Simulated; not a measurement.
Compare A (`CC[C](=O)[ZnH]`) with its isomer B (`[ZnH][CH2]C1CO1`).

Calculated with an electronic-structure code (gas phase, PBE0-D4/def2-TZVP geometries, no zero-point term in ΔE). CBS: MP2 limit from def2 TZ/QZ plus the TZ coupled-cluster correction, frozen cores. DFT in def2-TZVPP. B3LYP here is the variant with VWN-RPA as its local correlation; programs differ in this. Scalar relativity is left out up to krypton. Each species was taken in one conformer, which may not be the lowest.

Task: Which isomer does CCSD(T)/CBS put lower? Give the gap. (Best estimate.)

Result: The calculation gave: A, by 75.5 kJ/mol.

Task: Give E(B) − E(A) in kJ/mol with PBE0-D4, r2SCAN-D4, B3LYP-D4, CCSD/def2-TZVPP, CCSD(T)/def2-TZVPP, B2PLYP, ωB97M-V. (Best estimate.)

Result: The calculation gave: PBE0-D4 69.4, r2SCAN-D4 74.0, B3LYP-D4 90.5, CCSD/def2-TZVPP 75.5, CCSD(T)/def2-TZVPP 74.9, B2PLYP 85.0, ωB97M-V 73.3. None reverses the order clearly.

Largest T1 diagnostic: 0.016.

From PBE to PBE0 (25 % exact exchange), in def2-TZVPP and without D4, E(B) − E(A) moves by −8.2 kJ/mol. In def2-TZVPP, CCSD(T) changes the Hartree–Fock value by −23.4 kJ/mol (the triples alone add −0.6 kJ/mol) and MP2 by −32.8 kJ/mol.

Wall-clock times of runs on species here (11 atoms): PBE0-D4/def2-TZVPP single point (2 runs), 1.9 to 2.6 s each; PBE0-D4/def2-TZVP relaxation (2 runs), 9.6 to 27 s each. They ran on one NVIDIA H100 GPU, with 2 threads of AMD EPYC 7R13. The hosts and some GPUs were shared, and the program was a development build.
